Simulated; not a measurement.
# Molecular dynamics of CH₆OSSi₂

input.yaml

```yaml
crystal:
  periodic: [false, false, false]
  atoms:
    - { symbol: S, position_ang: [-0.384968, 2.59111, -0.487941] }
    - { symbol: C, position_ang: [0.352447, 1.147728, -0.144387] }
    - { symbol: O, position_ang: [0.239613, -0.419225, 1.825052] }
    - { symbol: Si, position_ang: [-0.418343, -1.491318, 0.781022] }
    - { symbol: Si, position_ang: [0.403994, -0.375317, -1.233976] }
    - { symbol: H, position_ang: [-0.393284, 3.192861, 0.759582] }
    - { symbol: H, position_ang: [0.517221, 0.644952, 0.999882] }
    - { symbol: H, position_ang: [0.072516, -2.916596, 0.856101] }
    - { symbol: H, position_ang: [-1.924511, -1.520678, 0.640167] }
    - { symbol: H, position_ang: [1.868425, -0.691228, -1.40249] }
    - { symbol: H, position_ang: [-0.267708, -0.219288, -2.572612] }
basis:
  gaussian: { orbitals: def2-SVP }
hamiltonian:
  xc: pbe
  dispersion: d4
md:
  timestep: 0.5
  n_steps: 200
  ensemble: nve
  temperature: 300.0
  initial_velocities: maxwell_boltzmann
  seed: 6436
```

Command:

```bash
$ dft run input.yaml --threads 2 --pin off --max-ram 3072MiB --backend cpu --events-out ev --progress --plain --runs-dir out
```

It starts at the highest image of a converged band. Of that band: The profile has 2 maxima (images 2, 6) with wells between them (image 4): this band takes more than one step, which may be the mechanism or a detour left from its start path. Neighbouring images differ by up to 1.3 eV, so the band resolves the path poorly. A vibrational analysis at the climbing image gives one clearly imaginary mode, 740i cm⁻¹: a first-order saddle point.

Output, in part (step lines, the closing report, with atoms numbered from 0):

```
md step     0: t =     0.00 fs  T =   300.0 K  F+E_penalty+E_count = -29743.29295081 eV  E_kin = 0.349002 eV  conserved = -29742.94394881 eV  (44 SCF iters)
[... lines left out ...]
Total energy: -29743.20713546 eV, -1093.0427015584 hartree
Atom 0 at    -0.359756     2.679246    -0.713590 Å, force    -0.713279     0.819062    -0.561550 eV/Å
Atom 1 at     0.402764     1.363289    -0.149859 Å, force     0.395048    -0.996180    -0.069033 eV/Å
Atom 2 at     0.191741    -0.897889     2.233259 Å, force    -0.482268    -1.413234    -0.322570 eV/Å
Atom 3 at    -0.312940    -1.549690     0.758150 Å, force    -0.373086    -0.174135    -0.914051 eV/Å
Atom 4 at     0.274396    -0.225907    -1.189245 Å, force     0.921190     0.358436     1.959798 eV/Å
Atom 5 at    -0.230694     3.698872     0.247326 Å, force     0.170351    -0.235108     0.165531 eV/Å
Atom 6 at     0.489816    -0.042673     1.943053 Å, force     0.750929     1.902654    -0.055894 eV/Å
Atom 7 at     0.252509    -2.913444     0.467706 Å, force    -0.049764    -0.061266     0.285023 eV/Å
Atom 8 at    -1.799266    -1.555756     0.576949 Å, force    -0.255828    -0.240988     0.348831 eV/Å
Atom 9 at     1.714359    -0.612864    -1.387672 Å, force     0.063398     0.059178    -0.216816 eV/Å
Atom 10 at    -0.521587    -0.395048    -2.412708 Å, force    -0.426691    -0.018418    -0.619270 eV/Å
Dipole moment:    -0.128422     0.397896    -0.334771 e Å
```

The steps, from the saved trajectory:

| time (fs) | T (K) | potential energy less start (eV) | conserved less start (meV/atom) |
| --- | --- | --- | --- |
| 0.0 | 300 | 0.000 | 0.00 |
| 3.0 | 243 | 0.067 | 0.03 |
| 6.0 | 189 | 0.130 | 0.03 |
| 9.0 | 154 | 0.171 | 0.04 |
| 12.0 | 166 | 0.156 | 0.04 |
| 15.0 | 238 | 0.072 | 0.00 |
| 18.0 | 231 | 0.080 | 0.04 |
| 21.0 | 291 | 0.010 | -0.02 |
| 24.0 | 267 | 0.038 | 0.02 |
| 27.0 | 246 | 0.064 | 0.03 |
| 30.0 | 235 | 0.076 | 0.02 |
| 33.0 | 253 | 0.055 | -0.04 |
| 36.0 | 214 | 0.100 | 0.06 |
| 39.0 | 307 | -0.009 | -0.04 |
| 42.0 | 268 | 0.039 | 0.08 |
| 45.0 | 317 | -0.020 | -0.02 |
| 48.0 | 295 | 0.006 | 0.03 |
| 51.0 | 313 | -0.016 | -0.02 |
| 54.0 | 345 | -0.052 | -0.03 |
| 57.0 | 326 | -0.029 | 0.03 |
| 60.0 | 337 | -0.043 | 0.00 |
| 63.0 | 313 | -0.014 | 0.07 |
| 66.0 | 342 | -0.049 | -0.03 |
| 69.0 | 334 | -0.039 | 0.04 |
| 72.0 | 355 | -0.064 | -0.03 |
| 75.0 | 316 | -0.019 | -0.07 |
| 78.0 | 243 | 0.067 | 0.06 |
| 81.0 | 257 | 0.050 | -0.04 |
| 84.0 | 291 | 0.010 | -0.09 |
| 87.0 | 286 | 0.017 | 0.05 |
| 90.0 | 318 | -0.022 | -0.05 |
| 93.0 | 310 | -0.012 | -0.08 |
| 96.0 | 228 | 0.085 | 0.06 |
| 99.0 | 249 | 0.058 | -0.06 |

The run went to its last step. The conserved energy stayed within 0.12 meV per atom of its start (net change 0.019 meV per atom), so the integration is sound. A run of 0.1 ps of so small a system gives no equilibrium averages. The orbitals stay closed-shell, which can raise the energy where a bond breaks towards radicals; this wasn't checked here.

The step under study would form O3–H7 and break C2–H7. These pairs go: O3–H7 1.37 → 0.95 Å, C2–H7 1.26 → 2.52 Å. In the last frame they stand as after the step (other bonds may differ from the relaxed reactants and products). It ends as one piece, CH6OSSi2. Pairs count as bonded within 1.25 times the sum of covalent radii (0.12 Å more for H–H).

Last frame:

```xyz
11
Properties=species:S:1:pos:R:3
S -0.360 2.679 -0.714
C 0.403 1.363 -0.150
O 0.192 -0.898 2.233
Si -0.313 -1.550 0.758
Si 0.274 -0.226 -1.189
H -0.231 3.699 0.247
H 0.490 -0.043 1.943
H 0.253 -2.913 0.468
H -1.799 -1.556 0.577
H 1.714 -0.613 -1.388
H -0.522 -0.395 -2.413
```

Time of the run: 8.3 min on 2 threads of Arm Neoverse V1, with other jobs on the host, peak memory 0.15 GiB.
